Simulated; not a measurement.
Reactions of CH5ClSiZn, SMILES `[CH3][Zn][SiH2]Cl`.

Program: an electronic-structure code. Geometries: PBE0-D4/def2-TZVP. ΔE: electronic, gas phase. CBS: MP2 limit from def2 TZ/QZ plus the TZ coupled-cluster correction, frozen cores. This one scheme is used for every species. DFT in def2-TZVPP. Elements past krypton have def2 core potentials. For Sn outer-core shells are correlated without core-valence functions, which leaves a few kJ/mol of doubt a bond. Scalar relativity is left out up to krypton. One conformer a species, not always the lowest.

| reaction | PBE0-D4 (eV) | MP2/CBS(def2) (eV) | B2PLYP (eV) | CCSD(T)/CBS(def2) (eV) |
| --- | --- | --- | --- | --- |
| `[CH3][Zn][SiH2]Cl` + `N[SiH2]F` → `F[SiH2]N[SiH2]Cl` + `[CH3][ZnH]` | -0.37 | -0.51 | -0.46 | -0.46 |
| `[CH3][Zn][SiH2]Cl` + `F[Si](F)(S)Cl` → `F[Si](F)(Cl)S[SiH2]Cl` + `[CH3][ZnH]` | -0.42 | -0.53 | -0.39 | -0.43 |
| `[CH3][Zn][SiH2]Cl` + `F[Si](F)(F)S` → `[CH3][Zn][S][Si](F)(F)F` + `[SiH3]Cl` | -1.03 | -1.22 | -1.09 | -1.14 |
| `[CH3][Zn][SiH2]Cl` + HCl → `Cl[SiH2]Cl` + `[CH3][ZnH]` | -0.71 | -0.85 | -0.80 | -0.76 |
| `[CH3][Zn][SiH2]Cl` + `CCS` → `CCS[SiH2]Cl` + `[CH3][ZnH]` | -0.42 | -0.53 | -0.41 | -0.43 |
| `[CH3][Zn][SiH2]Cl` + `[SiH3]S` → `[CH3][Zn][S][SiH3]` + `[SiH3]Cl` | -0.86 | -1.07 | -0.94 | -0.98 |
| `[CH3][Zn][SiH2]Cl` + `CC(=N)N` → `CNC(C)=N` + `Cl[SiH2][ZnH]` | 0.49 | 0.62 | 0.54 | 0.55 |
| `[CH3][Zn][SiH2]Cl` + `[CH3][SnH3]` → `[CH3][SnH2][CH3]` + `Cl[SiH2][ZnH]` | 0.07 | 0.05 | 0.08 | 0.04 |
| `[CH3][Zn][SiH2]Cl` + `S[SiH](Cl)Cl` → `Cl[SiH2]S[SiH](Cl)Cl` + `[CH3][ZnH]` | -0.43 | -0.56 | -0.40 | -0.44 |
| `[CH3][Zn][SiH2]Cl` + NH₃ → `[CH3][Zn][NH2]` + `[SiH3]Cl` | 0.16 | -0.07 | -0.02 | 0.01 |

Largest T1 diagnostic: 0.014, for `[CH3][ZnH]`.

Wall-clock times of runs on species here (2 to 13 atoms): PBE0-D4/def2-TZVPP single point (24 runs), 0.2 to 8.5 s each on 2 to 4 threads, plus one NVIDIA H100 GPU for 3 of the runs; PBE0-D4/def2-TZVP vibrational analysis (20 runs), 1.5 s to 2.1 min each on 2 to 4 threads, plus one NVIDIA H100 GPU for one of the runs. They ran on various AMD EPYC, Arm Neoverse and Intel Xeon processors (where recorded). Some hosts and some GPUs were shared with other jobs. The program was a development build.
